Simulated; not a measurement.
Species: As2+. Configuration: [Ar] 3d10 4s2 5p1 (not the ground configuration). All-electron calculation, Dirac Kohn-Sham, BLYP, spin-unpolarised, spherical densities, point nucleus; open shells fill j = l - 1/2 first. Program: a radial shooting solver on a logarithmic mesh with Libxc functionals.

Spin-orbit splittings of the eigenvalues, e(l+1/2) - e(l-1/2), with zeta = 2 splitting/(2l+1) and mean radii in bohr:

[
 {"shell": "2p", "occ.": "6", "splitting (eV)": "36.60", "zeta (eV)": "24.40", "<r> j=l-1/2": "0.1746", "<r> j=l+1/2": "0.1783"},
 {"shell": "3p", "occ.": "6", "splitting (eV)": "5.039", "zeta (eV)": "3.359", "<r> j=l-1/2": "0.6096", "<r> j=l+1/2": "0.6202"},
 {"shell": "3d", "occ.": "10", "splitting (eV)": "0.7348", "zeta (eV)": "0.2939", "<r> j=l-1/2": "0.6706", "<r> j=l+1/2": "0.6751"},
 {"shell": "4p", "occ.": "0", "splitting (eV)": "0.4588", "zeta (eV)": "0.3059", "<r> j=l-1/2": "2.033", "<r> j=l+1/2": "2.061"},
 {"shell": "4d", "occ.": "0", "splitting (eV)": "0.03659", "zeta (eV)": "0.01464", "<r> j=l-1/2": "3.156", "<r> j=l+1/2": "3.167"},
 {"shell": "4f", "occ.": "0", "splitting (eV)": "0.0001488", "zeta (eV)": "0.00004251", "<r> j=l-1/2": "5.631", "<r> j=l+1/2": "5.631"},
 {"shell": "5p", "occ.": "1", "splitting (eV)": "0.1024", "zeta (eV)": "0.06828", "<r> j=l-1/2": "4.812", "<r> j=l+1/2": "4.853"}
]

The run behind this needed 0.12 s of wall time on one thread (processor not recorded).
